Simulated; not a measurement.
Cost and result up the ladder for CoCp(PH3)2 (C₅H₁₁CoP₂) (19 atoms). Charge 0, multiplicity 1. Geometry: PBE0-D4/def2-SVP.

| atom | x (Å) | y (Å) | z (Å) |
| --- | --- | --- | --- |
| Co1 | -0.096 | 0.009 | 0.096 |
| C2 | 1.175 | -1.302 | -0.810 |
| C3 | 1.958 | -0.359 | -0.086 |
| C4 | 1.604 | 0.923 | -0.579 |
| C5 | 0.677 | 0.765 | -1.672 |
| C6 | 0.419 | -0.611 | -1.821 |
| H7 | 1.197 | -2.384 | -0.672 |
| H8 | 2.670 | -0.578 | 0.708 |
| H9 | 2.011 | 1.873 | -0.231 |
| H10 | 0.256 | 1.571 | -2.272 |
| H11 | -0.239 | -1.073 | -2.557 |
| P12 | -0.944 | 1.645 | 1.088 |
| H13 | -1.133 | 2.886 | 0.404 |
| H14 | -0.341 | 2.244 | 2.243 |
| H15 | -2.254 | 1.576 | 1.652 |
| P16 | -1.395 | -1.410 | 0.916 |
| H17 | -2.625 | -1.031 | 1.533 |
| H18 | -0.996 | -2.301 | 1.966 |
| H19 | -1.945 | -2.443 | 0.094 |

The program on 4 threads of Arm Neoverse V1 on a shared host. Times are rough, and most runs start from the orbitals of an earlier one. CAM-B3LYP-D4/def2-TZVP serves as the yardstick here, not as an exact answer. Differences are given only for rows in sets of like size (and for xTB, whose basis is part of the method), since another set adds its own error. Binding counts from free atoms at the same level (Co quartet, C triplet, H doublet, P quartet; other spins of the atoms weren't run), without zero-point energy or a counterpoise term.

HSE06 is defined as in plane-wave codes, on full-range PBE exchange.

Run but left out: HF/STO-3G (restricted singlet, unstable in another Hartree–Fock run and untested here); MP2/def2-TZVP, CCSD(T)/def2-SVP (restricted singlet, unstable towards broken spin symmetry).

```
                               level  functions  wall time
                     PBE-D4/def2-SVP        192      4.2 s
                    PBE0-D4/def2-SVP        192      7.5 s
                    PBE-D4/def2-TZVP        340        8 s
                   PBE-D4/def2-TZVPD        418       15 s
                 r2SCAN-D4/def2-TZVP        340       16 s
                  HSE06-D4/def2-TZVP        340       17 s
                   PBE0-D4/def2-TZVP        340       18 s
                  PBE0-D4/def2-TZVPD        418       27 s
CAM-B3LYP-D4/def2-TZVP (with forces)        340       28 s
                r2SCAN-D4/def2-TZVPD        418       28 s
```

(1) Estimate what each level gives for the binding energy per atom (eV).

Results:

(1) 
```csv
level,binding energy per atom (eV),difference from CAM-B3LYP-D4/def2-TZVP (eV)
PBE-D4/def2-SVP,4.08,–
PBE0-D4/def2-SVP,3.92,–
PBE-D4/def2-TZVP,4.04,0.17
PBE-D4/def2-TZVPD,4.04,0.18
r2SCAN-D4/def2-TZVP,3.93,0.06
HSE06-D4/def2-TZVP,3.89,0.03
PBE0-D4/def2-TZVP,3.89,0.03
PBE0-D4/def2-TZVPD,3.89,0.03
CAM-B3LYP-D4/def2-TZVP (with forces),3.86,0.00
r2SCAN-D4/def2-TZVPD,3.93,0.07
```
